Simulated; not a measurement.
Polarisability of neutral bohrium, [Rn] 5f14 6d5 7s2, at imaginary frequency. Calculated with a radial shooting solver on a logarithmic mesh with Libxc functionals: scalar-relativistic Kohn-Sham, LB94 model potential, spin-polarised, spherical densities, finite nucleus; open shells are filled with parallel spins first (spin-orbit coupling, left out, can overturn this in heavy ions); Fermi nuclear charge, rms radius 5.97 fm (estimated from 0.836 A^(1/3) + 0.57 fm). Response by self-consistent Sternheimer equations with the Hartree and adiabatic LDA kernel, the relativistic mass of each level held fixed and spin-orbit coupling left out.

w (hartree),alpha1(iw) (bohr^3)
0.00266,44.03
0.0143,43.92
0.0360,43.35
0.0697,41.66
0.118,38.14
0.186,32.65
0.280,25.92
0.413,19.13
0.605,13.24
0.892,8.626
1.35,5.276
2.12,2.977
3.59,1.483
6.94,0.5808
17.5,0.1318

Static values: alpha1 = 44.03 bohr^3 (6.525 angstrom^3; uncoupled 91.23). C6 = 540.3, triple-dipole C9 = 16230 atomic units. One-pole (London) frequency 4 C6 / (3 alpha1^2) = 0.372 hartree, against 0.355 for minus the highest occupied eigenvalue. Recommended static value: 38 bohr^3 (Schwerdtfeger and Nagle, 2023 table).

Cost: the calculation behind this took 2.7 s (wall time) on one thread (processor not recorded).
